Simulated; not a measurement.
Te4+, 48 electrons, occupied as [Ar] 3d10 4s2 4p5 4d10 5s2 5d1 (not the ground configuration).

Method: scalar-relativistic Kohn-Sham, r2SCAN, spin-polarised, spherical densities, finite nucleus; open shells are filled with parallel spins first (spin-orbit coupling, left out, can overturn this in heavy ions); meta-GGA in the generalised Kohn-Sham scheme; Fermi nuclear charge, rms radius 4.7423 fm; computed with a radial shooting solver on a logarithmic mesh with Libxc functionals.

Energy parts (hartree):
total: -6786.72649
kinetic: 7111.08918
electron-nucleus: -16319.19349
Hartree: 2595.29633
exchange-correlation: -173.91850

Orbitals (lengths in bohr, moments of r in powers of bohr; <r^-3> diverges for s and p1/2; r(max) is where P^2 peaks; r(90%) holds 90 % of the orbital's charge):
| orbital | occ. | eigenvalue (hartree) | r(90%) | <r^-3> | r(max) |
|---|---|---|---|---|---|
| 1s up | 1 | -1166.650 | 0.0500 | - | 0.01794 |
| 1s down | 1 | -1166.632 | 0.0500 | - | 0.01794 |
| 2s up | 1 | -181.3571 | 0.185 | - | 0.1013 |
| 2s down | 1 | -181.3499 | 0.185 | - | 0.1013 |
| 2p up | 3 | -162.9227 | 0.170 | 5397 | 0.08124 |
| 2p down | 3 | -162.9072 | 0.170 | 5397 | 0.08124 |
| 3s up | 1 | -38.05357 | 0.472 | - | 0.2921 |
| 3s down | 1 | -38.04387 | 0.472 | - | 0.2922 |
| 3p up | 3 | -32.01958 | 0.479 | 1026 | 0.2859 |
| 3p down | 3 | -32.00602 | 0.479 | 1025 | 0.2860 |
| 3d up | 5 | -22.91106 | 0.466 | 140.7 | 0.2382 |
| 3d down | 5 | -22.89471 | 0.466 | 140.7 | 0.2382 |
| 4s up | 1 | -8.26678 | 1.09 | - | 0.6993 |
| 4s down | 1 | -8.19530 | 1.10 | - | 0.6998 |
| 4p up | 3 | -6.36666 | 1.18 | 197.6 | 0.7343 |
| 4p down | 2 | -6.30022 | 1.19 | 196.5 | 0.7351 |
| 4d up | 5 | -3.56359 | 1.41 | 20.99 | 0.7986 |
| 4d down | 5 | -3.50810 | 1.42 | 20.80 | 0.8005 |
| 5s up | 1 | -2.14810 | 2.59 | - | 1.662 |
| 5s down | 1 | -2.12227 | 2.57 | - | 1.658 |
| 5d up | 1 | -1.06000 | 3.86 | 2.596 | 2.420 |
| 5d down | 0 | -0.92198 | 3.42 | 3.588 | 2.253 |

The highest occupied level is 5d up at -28.844 eV. Summed over all electrons, <r^2> = 32.68 bohr^2, which gives a Langevin (diamagnetic) susceptibility term of -25.9 x 10^-6 cm^3/mol. The density falls to 0.001 e/bohr^3 at r = 3.82 bohr. Spin moment in Bohr magnetons: 2.

Run on one thread of a shared host, so times are rough (Arm Neoverse V2): 0.18 s of CPU time, 0.18 s wall, 12 iterations on 2189 mesh points.
